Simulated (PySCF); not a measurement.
Ligand exchange on a metal centre used in film growth or etching (MOX3, M = Nb). Isolated molecules, 0 K electronic values unless said otherwise. One relaxed conformer stands for each flexible species; it need not be the lowest.

The numbers are results of B3LYP-D3(BJ)/def2-TZVP // TPSS-D3(BJ)/def2-SVP (PySCF), not measurements. B3LYP has the VWN-RPA correlation part, as in Gaussian. 

| species | HOMO (eV) | coordination number |
|---|---|---|
| X = F | -10.35 | 4 |
| X = OH ([Nb(=O)(OH)3]) | -9.02 | 4 |
| X = OCH3 | -7.86 | (withheld) |
| X = H ([Nb(=O)(H)3]) | (withheld) | 4 |
| X = SH ([Nb(=O)(SH)3]) | -7.36 | 4 |

Q: What belongs in the gaps?

A: 
- X = OCH3, coordination number: 4
- X = H ([Nb(=O)(H)3]), HOMO (eV): -8.99
